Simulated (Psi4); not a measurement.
Nuclear repulsion and electron count by hand

System: ClGa, singlet, geometry from GFN2-xTB (such geometries of metal compounds can be far from the true shape). Level: SVWN/6-31G (Psi4). Sums are taken with unrounded values, so a last digit can differ.

Coordinates (Å):

```
atom        x        y         z
----  -------  -------  --------
Ga1   0.00000  0.00000  -0.76826
Cl2   0.00000  0.00000   1.40095
```

Question: Work out the nuclear repulsion energy and the numbers of alpha and beta electrons.

Answer: In atomic units each pair adds Z_i Z_j / r_ij, with r in bohr (1 bohr = 0.529177 Å).
| pair | r (Å) | r (bohr) | Z_i Z_j | term (Eh) |
|---|---|---|---|---|
| Ga1-Cl2 | 2.1692 | 4.0992 | 527 | 128.5608 |
The sum is 128.5608 Eh; Psi4 gives 128.5608 Eh. The atomic numbers add up to 48, so at charge +0 there are 48 electrons; multiplicity 1 means 0 unpaired, so 24 alpha and 24 beta.
